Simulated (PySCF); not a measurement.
Isomers of C10H12. Level of theory: PBE0-D3(BJ)/def2-SVP geometry optimisation, gas phase in PySCF. One conformer each; no zero-point energy, no entropy. No frequencies were run at this level. Point groups hold within 0.08 Å.

Question: Order them by energy at this level, lowest first, and give relative energies in kJ/mol.
A. `[CH2:1]=[C:2]([CH3:3])[CH2:4][C:5]#[C:6][C@H:7]1[CH2:8][C:9]1=[CH2:10]` with C1–C2–C4–C5 122°
B. `[CH2:1]=[C:2]([CH2:3][CH3:4])[c:5]1[cH:6][cH:7][cH:8][cH:9][cH:10]1` with C1–C2–C3–C4 -118°, C1–C2–C5–C6 37°
C. `[cH:1]1[cH:2][cH:3][c:4]2[c:5]([cH:6]1)[CH2:7][CH2:8][CH2:9][CH2:10]2` with C4–C5–C7–C8 -18°, C5–C7–C8–C9 47°, C7–C8–C9–C10 -63°, C8–C9–C10–C4 48° (1,2,3,4-tetrahydronaphthalene)
D. `[CH3:1][c:2]1[cH:3][cH:4][c:5]([CH:6]2[CH2:7][CH2:8]2)[cH:9][cH:10]1` with C4–C5–C6–C7 36°
E. `[CH2:1]=[CH:2][c:3]1[cH:4][cH:5][c:6]([CH2:7][CH3:8])[cH:9][cH:10]1` with C1–C2–C3–C4 1°, C5–C6–C7–C8 87°
F. `[cH:1]1[cH:2][cH:3][c:4]([CH:5]2[CH2:6][CH2:7][CH2:8]2)[cH:9][cH:10]1` with C3–C4–C5–C6 -55°, C4–C5–C6–C7 144°, C5–C6–C7–C8 -20°, C6–C7–C8–C5 20°, C4–C5–C8–C7 -144°
G. `[CH2:1]=[CH:2][c:3]1[cH:4][cH:5][c:6]([CH3:7])[c:8]([CH3:9])[cH:10]1` with C1–C2–C3–C4 -2°

Answer: C (0.0), G (89.8), E (101.7), B (105.3), D (111.2), F (113.0), A (490.6).

As drawn, the lowest has an aromatic ring, which the highest lacks; the highest has a three-membered ring, a C≡C bond and a C=C bond outside aromatic rings, which the lowest lacks. Neighbours about 10 kJ/mol apart or less (C=Cc1ccc(CC)cc1 and C=C(CC)c1ccccc1; C=C(CC)c1ccccc1 and Cc1ccc(C2CC2)cc1; Cc1ccc(C2CC2)cc1 and c1ccc(C2CCC2)cc1) can change places with a better method, another conformer or zero-point energy.

```
               SMILES      E (Eh)  E rel (kJ/mol)  dipole (D)  point group       A, B, C (MHz)
     c1ccc2c(c1)CCCC2  -387.58908             0.0        0.69           C2   2788, 1129, 830.9
    C=Cc1ccc(C)c(C)c1  -387.55489            89.8        1.01      near Cs  2927, 858.3, 669.2
      C=Cc1ccc(CC)cc1  -387.55035           101.7        0.64           C1  3973, 685.4, 618.6
      C=C(CC)c1ccccc1  -387.54896           105.3        0.38           C1  2423, 939.2, 787.2
     Cc1ccc(C2CC2)cc1  -387.54673           111.2        0.11            –  4050, 741.1, 661.6
     c1ccc(C2CCC2)cc1  -387.54603           113.0        0.32            –  3644, 787.8, 720.3
C=C(C)CC#C[C@H]1CC1=C  -387.40224           490.6        0.48           C1  2924, 531.7, 516.0
```

Q: As an exercise, what shares would exp(−E/RT) give at 2000 K from these electronic energies alone (no entropy, no degeneracies)?

A: RT = 16.629 kJ/mol: c1ccc2c(c1)CCCC2 98.9 %, C=Cc1ccc(C)c(C)c1 0.4 %, C=Cc1ccc(CC)cc1 0.2 %, C=C(CC)c1ccccc1 0.2 %, Cc1ccc(C2CC2)cc1 0.1 %, c1ccc(C2CCC2)cc1 0.1 %, C=C(C)CC#C[C@H]1CC1=C under 0.1 %.

Cost: 7 timed runs behind this (PBE0-D3(BJ)/def2-SVP geometry optimisation; inputs of 22 atoms) took 76 s to 12 min of wall time each (median 2.2 min), on one thread of Intel Xeon 6975P-C (where recorded). Some hosts were shared, so the times are rough.
